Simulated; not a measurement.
The numbers below are computed, except where a source is named.
Question: Species: Mt0.1+. Configuration: [Rn] 5f14 6d(up 5, down 1.9) 7s2 (fractional occupations, a model configuration). Level of theory: scalar-relativistic Kohn-Sham, SCAN, spin-polarised, spherical densities, finite nucleus; meta-GGA in the generalised Kohn-Sham scheme; Fermi nuclear charge, rms radius 6.02 fm (estimated from 0.836 A^(1/3) + 0.57 fm) (a radial shooting solver on a logarithmic mesh with Libxc functionals). Some entries of the table are withheld. Estimate them.

| orbital | occ. | eigenvalue (eV) | <r> (bohr) |
|---|---|---|---|
| 1s up | 1 | -178643.5 | 0.01033 |
| 1s down | 1 | -178643.5 | 0.01033 |
| 2s up | 1 | -35924.00 | 0.04333 |
| 2s down | 1 | -35923.93 | 0.04333 |
| 2p up | 3 | -27508.68 | 0.04306 |
| 2p down | 3 | -27508.62 | 0.04306 |
| 3s up | 1 | -9568.447 | 0.1128 |
| 3s down | 1 | -9568.420 | 0.1128 |
| 3p up | 3 | -7308.434 | 0.1216 |
| 3p down | 3 | -7308.399 | 0.1216 |
| 3d up | 5 | -5850.198 | 0.1120 |
| 3d down | 5 | -5850.137 | 0.1120 |
| 4s up | 1 | -2695.360 | 0.2409 |
| 4s down | 1 | -2695.260 | 0.2409 |
| 4p up | 3 | -1962.031 | 0.2680 |
| 4p down | 3 | -1961.960 | 0.2680 |
| 4d up | 5 | -1404.188 | 0.2769 |
| 4d down | 5 | -1404.099 | 0.2769 |
| 4f up | 7 | -875.6301 | 0.2640 |
| 4f down | 7 | -875.5364 | 0.2640 |
| 5s up | 1 | -676.2554 | 0.4795 |
| 5s down | 1 | -675.9708 | 0.4796 |
| 5p up | 3 | -435.6164 | 0.5503 |
| 5p down | 3 | -435.4237 | 0.5504 |
| 5d up | 5 | -234.9918 | 0.6238 |
| 5d down | 5 | -234.8215 | 0.6235 |
| 6s up | 1 | -112.4232 | 1.005 |
| 6s down | 1 | -111.4654 | 1.004 |
| 6p up | 3 | -52.0591 | 1.265 |
| 5f up | 7 | (1) | 0.7760 |
| 6p down | 3 | -50.8895 | 1.269 |
| 5f down | 7 | (2) | 0.7730 |
| 7s up | 1 | -9.4742 | 2.662 |
| 7s down | 1 | -8.8217 | 2.664 |
| 6d up | 5 | -7.5224 | 1.955 |
| 6d down | 1.9 | -6.2878 | 1.976 |

Answer: 
(1) 5f up eigenvalue (eV): -51.2986
(2) 5f down eigenvalue (eV): -50.8778

Time and hardware: the run behind this took 0.36 s of wall time on one thread (processor not recorded).
